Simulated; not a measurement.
**Abstraction of H: C2H6BN + GaH2O → C2H5BN + GaH2(OH)**

Species: C2H6BN `BNC=C`, singlet; GaH2O `[O][GaH2]`, doublet; C2H5BN `B[N]C=C`, doublet; GaH2(OH), singlet. A radical takes H: the energy is the difference in strength between the N–H bond broken and the O–H bond made.

Shapes, held fixed at every level: PBE0-D4/def2-TZVP. Flexible molecules stand in one conformer, not always the lowest. Programs: an electronic-structure code. The zero-point and thermal change to 298 K, harmonic and unscaled (PBE0-D4/def2-TZVP), is -7.6 kJ/mol.

```
                level                    kind  ΔH(298 K) (kJ/mol) core time (sum over the molecules)
          HF/def2-SVP            Hartree–Fock               -47.2                                  –
    PBE-D4/def2-TZVPP                     GGA              -100.2                               20 s
  B3LYP-D4/def2-TZVPP           global hybrid               -88.7                               29 s
  BHLYP-D4/def2-TZVPP           global hybrid               -70.6                               25 s
r2SCAN0-D4/def2-TZVPP           global hybrid               -86.9                               45 s
   wB97M-V/def2-TZVPP  range-separated hybrid               -82.1                            1.7 min
   wB97X-V/def2-TZVPP  range-separated hybrid               -79.5                               67 s
    B2PLYP/def2-TZVPP           double hybrid               -86.5                               40 s
```

B2PLYP/def2-TZVPP gives ΔH(298 K) = -86.5 kJ/mol; the levels span -100.2 to -47.2. The median of the levels is -84.3. No measured value is set beside it here. Spin contamination: C2H5BN (⟨S²⟩ up to 0.96). Open shells run unrestricted unless RO is named. Relativity is left out for Ga unless named. Correlated rows may include outer-core shells of Ga, which these sets cover unevenly. Core time is wall time times threads, on shared x86 and Arm servers, and rough.

Run times: 36 timed runs behind this (inputs of 4 to 10 atoms) needed 1.1 s to 1.8 min of wall time each (median 3.8 s), on 2 to 4 threads of AMD EPYC 7R43 (where recorded). For example: PBE-D4/def2-TZVPP single point (4 runs), 1.1 to 3.2 s each; B3LYP-D4/def2-TZVPP single point (4 runs), 1.8 to 4.5 s each; wB97X-V/def2-TZVPP single point (4 runs), 2.8 to 14 s each; PBE0-D4/def2-TZVP vibrational analysis (4 runs), 30 s to 1.8 min each. The times give a sense of scale, and aren't a controlled comparison. Some hosts were shared, so the times are rough. The program was a development build.
